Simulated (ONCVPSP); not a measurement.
## Building the ONCV potential for Ra (Z = 88) (PBE, scalar-relativistic).

- Element: Ra (Z = 88)
- Generator: ONCVPSP 4.0.1
- Type: optimised norm-conserving Vanderbilt (ONCV)
- Functional: PBE
- Relativity: scalar-relativistic
- Frozen core: [Xe] 4f14 5d10
- Valence charge: 10
- Reference configuration: 6s2 6p6 7s1.5 (charge +0.5)
- Partial waves: 6s+7s: rc 2.55 bohr, ncon 4, nbas 7, qcut 4.1 1/bohr, 2 projectors; 6p: rc 2.80 bohr, ncon 4, nbas 8, qcut 5 1/bohr, 2 projectors, debl 2.4 Ha; d scattering state at 0.02 Ha: rc 2.50 bohr, ncon 4, nbas 7, qcut 3.6 1/bohr, 1 projector
- Local potential: polynomial inside 2.25 bohr (lpopt 5, dvloc0 4 Ha)
- Core correction: Teter function, fcfact 4.25, rcfact 1.1

In the d channel the program set the typed energies aside and used 0.050 Ha.

All-electron outer shells of the reference configuration (PBE, scalar-relativistic, ld1.x):

```tsv
shell	level (eV)	outermost node (bohr)	outermost maximum (bohr)
6s	-37.68	0.86	1.53
6p	-19.26	0.98	1.84
7s	-5.42	1.99	3.95
```

Results:

* Cutoffs needed: 7.3 Ha and 9.3 Ha (the cutoffs (Ha) at which the residual kinetic energy of the hardest occupied pseudo-wave falls to 1 and 0.1 mHa per electron)
* Ghost test: no bound ghost flagged; no localised positive-energy state flagged
* Largest excitation error: -29 meV (all-electron minus pseudo) for 6s2 6p5 7s2, out of 4 test configurations
* rms error of d²Exc/dni dnj: 4.90 mHa without and 1.50 mHa with the model core

Generation and tests took about 3.4 s on one core of a shared server CPU.
